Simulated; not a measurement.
Bk XVIII, 80 electrons, occupied as [Hg] (the NIST ground configuration). Calculated with a radial shooting solver on a logarithmic mesh with Libxc functionals: scalar-relativistic Kohn-Sham, exchange-only LDA, spin-unpolarised, spherical densities, finite nucleus; Fermi nuclear charge, rms radius 5.82 fm (estimated from 0.836 A^(1/3) + 0.57 fm).

Radial electron density D(r) = 4 pi r^2 rho(r):

| r (bohr) | D(r) (e/bohr) |
|---|---|
| 0.001845 | 58.98 |
| 0.002131 | 68.34 |
| 0.002442 | 77.89 |
| 0.00282 | 88.59 |
| 0.00323 | 98.98 |
| 0.003731 | 109.9 |
| 0.004309 | 120.2 |
| 0.004936 | 128.8 |
| 0.005701 | 136.1 |
| 0.006584 | 140.8 |
| 0.007543 | 142.6 |
| 0.008711 | 141.5 |
| 0.01006 | 137.8 |
| 0.01153 | 132.7 |
| 0.01331 | 127.4 |
| 0.01537 | 124.4 |
| 0.01761 | 125.8 |
| 0.02034 | 133.1 |
| 0.02349 | 146.7 |
| 0.02691 | 163.2 |
| 0.03108 | 180.3 |
| 0.0359 | 191.8 |
| 0.04113 | 193.3 |
| 0.0475 | 184.3 |
| 0.05441 | 169.9 |
| 0.06284 | 156.9 |
| 0.07258 | 154.7 |
| 0.08315 | 164.6 |
| 0.09603 | 180.6 |
| 0.1109 | 188.1 |
| 0.1271 | 177.9 |
| 0.1467 | 151.7 |
| 0.1695 | 126.1 |
| 0.1942 | 117.7 |
| 0.2242 | 126.6 |
| 0.259 | 137.7 |
| 0.2967 | 133.1 |
| 0.3426 | 108.8 |
| 0.3957 | 77.72 |
| 0.4533 | 56.61 |
| 0.5236 | 47.09 |
| 0.6046 | 43.65 |
| 0.6927 | 38.52 |
| 0.8 | 29.23 |
| 0.9166 | 19.49 |
| 1.059 | 11.09 |
| 1.222 | 5.537 |
| 1.401 | 2.476 |
| 1.617 | 0.8463 |
| 1.868 | 0.2132 |
| 2.14 | 0.04093 |
| 2.472 | 0.004608 |
| 2.854 | 0.0003082 |

D(r) has 4 maxima, at r = 0.00766, 0.0392, 0.110, 0.270 bohr, and minima at 0.0159, 0.0692, 0.193 bohr, inside which lie 1.82, 10.78, 30.12 electrons.

Timing: the run behind this needed 4.3 s of wall time on one thread (processor not recorded).
